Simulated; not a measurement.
Calculated with an electronic-structure code (gas phase, PBE0-D4/def2-TZVP geometries, no zero-point term in ΔE). CBS: MP2 limit from def2 TZ/QZ plus the TZ coupled-cluster correction, frozen cores. Functionals use def2-TZVPP. B3LYP here is the variant with VWN-RPA as its local correlation; programs differ in this. def2 core potentials past Kr. For Sn outer-core shells are correlated without core-valence functions, which leaves a few kJ/mol of doubt a bond. One conformer a species, not always the lowest.

Reaction (substitution at a C–Si bond): `C[Si](O)(S)Cl` + `C[O][SnH]([OH])[Cl]` → `C[O][SnH]([Cl])[O]C` + `O[SiH](S)Cl`

`C[Si](O)(S)Cl`:

```xyz
10

C     0.933    1.047   -0.046
Si   -0.448   -0.134    0.270
O     0.215   -1.453    0.971
S    -1.594   -0.643   -1.454
Cl   -1.847    0.725    1.511
H     1.447    1.278    0.890
H     0.552    1.973   -0.478
H     1.655    0.608   -0.738
H    -0.368   -2.193    1.152
H    -0.545   -1.207   -2.078
```

`C[O][SnH]([OH])[Cl]`:

Z-matrix (Å, degrees):
```
C
O 1 1.411
H 1 1.093 2 107.7
H 1 1.097 2 112.0 3 118.6
H 1 1.096 2 112.4 3 -119.1
Sn 2 1.945 1 122.2 3 170.4
Cl 6 2.325 2 105.6 1 -40.8
O 6 1.938 2 104.5 1 -157.1
H 6 1.692 2 116.4 1 82.3
H 8 0.961 6 112.7 2 41.2
```

`C[O][SnH]([Cl])[O]C`:

```xyz
13

C    -0.151   -0.080   -2.367
O     0.572   -0.225   -1.165
Sn    0.516    1.098    0.260
Cl   -1.652    1.941    0.254
O     0.802    0.090    1.888
C    -0.021   -1.017    2.194
H     0.287    0.684   -3.020
H    -1.203    0.175   -2.196
H    -0.114   -1.037   -2.894
H     1.667    2.334    0.160
H    -1.066   -0.721    2.347
H     0.013   -1.785    1.413
H     0.349   -1.456    3.124
```

`O[SiH](S)Cl`:

Cartesian coordinates in Å:
```
O 0.033 0.219 -1.671
Si -0.378 0.193 -0.096
S 1.384 0.461 1.064
Cl -1.259 -1.579 0.455
H 0.722 -0.379 -1.968
H -1.383 1.254 0.077
H 0.881 -0.169 2.139
```

```csv
level,ΔE (kJ/mol)
r2SCAN-D4,118.1
B3LYP-D4,110.3
B2PLYP,112.2
PBE,113.1
PBE0,116.1
B3LYP,108.0
SCS-MP2/def2-TZVPP,112.9
MP2/CBS(def2),123.2
```

Question: What does CCSD(T)/CBS give? (Best estimate.)

Answer: the program gave: +115.8 kJ/mol. The listed levels differ from it by 2.3, -5.5, -3.6, -2.7, 0.3, -7.8, -2.9, 7.4 kJ/mol.

Largest T1 diagnostic among the species: 0.013.

In def2-TZVPP, CCSD(T) changes the Hartree–Fock value by +11.6 kJ/mol (the triples alone add +0.7 kJ/mol) and MP2 changes it by +19.0 kJ/mol.

CCSD(T)/CBS has its own doubt, a few kJ/mol and more with outer-core shells, so smaller differences from it don't rank the levels.

Wall-clock times of runs on species here (7 to 13 atoms): PBE0-D4/def2-TZVPP single point (4 runs), 2.9 to 7.5 s each on 2 to 4 threads, plus one NVIDIA H100 GPU for one of the runs; B3LYP-D4/def2-TZVPP single point (4 runs), 4.7 to 11 s each on 2 to 4 threads, plus one NVIDIA H100 GPU for one of the runs; PBE0-D4/def2-TZVP relaxation (4 runs), 29 to 45 s each on 2 to 4 threads, plus one NVIDIA H100 GPU for 2 of the runs; PBE0-D4/def2-TZVP vibrational analysis, 1.8 min on 2 threads. They ran on various AMD EPYC and Arm Neoverse processors. The hosts and some GPUs were shared, and the program was a development build.
